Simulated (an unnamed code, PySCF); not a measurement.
Energy difference 4 R1 + R2 → P1 + P2 + P3 + 2 P4, each structure at its B3LYP-D3(BJ)/def2-TZVP stationary point, reached from a drawn start (curvature not checked).
P1: CH4 (SMILES C), charge 0, multiplicity 1.
R1, H2 (SMILES [H][H]) (charge 0, multiplicity 1, Z-matrix in Å and degrees):
```
H
H 1 0.7440
```
P2, H2O (SMILES O) (charge 0, multiplicity 1):
```xyz
3

O      0.00000     0.00000     0.38961
H      0.00000     0.76499    -0.19486
H      0.00000    -0.76499    -0.19486
```
P3: HF (SMILES F), charge 0, multiplicity 1.
P4: SiH4 (SMILES [SiH4]), charge 0, multiplicity 1.
R2: CH7FOSi2 (SMILES C[SiH](F)O[SiH3]), charge 0, multiplicity 1.

P less R. No zero-point or thermal terms. One arrangement of each flexible species, with no search for the lowest.

Correlated levels freeze the cores.

Codes used: unnamed code (Gaussian basis) for Hartree–Fock, density functionals and correlated methods; PySCF for the D3/D4 terms. No computed number here is a measurement.

```tsv
level	reaction energy (kJ/mol)
PBE-D3(BJ)/def2-TZVPP	243.4
BLYP/def2-TZVPP	244.7
revPBE/def2-TZVPP	223.8
r2SCAN-D4/def2-TZVPP	281.7
B2PLYP/def2-TZVPP	263.4
MP2/cc-pV(D+d)Z	229.2
MP2/cc-pV(T+d)Z	293.1
CCSD/cc-pV(D+d)Z	?
CCSD(T)/cc-pV(T+d)Z	?
```

Problem. Fill in the missing entries.

Solution. 
- CCSD/cc-pV(D+d)Z, reaction energy (kJ/mol): 193.4
- CCSD(T)/cc-pV(T+d)Z, reaction energy (kJ/mol): 268.9

The unnamed code is a first-principles code.
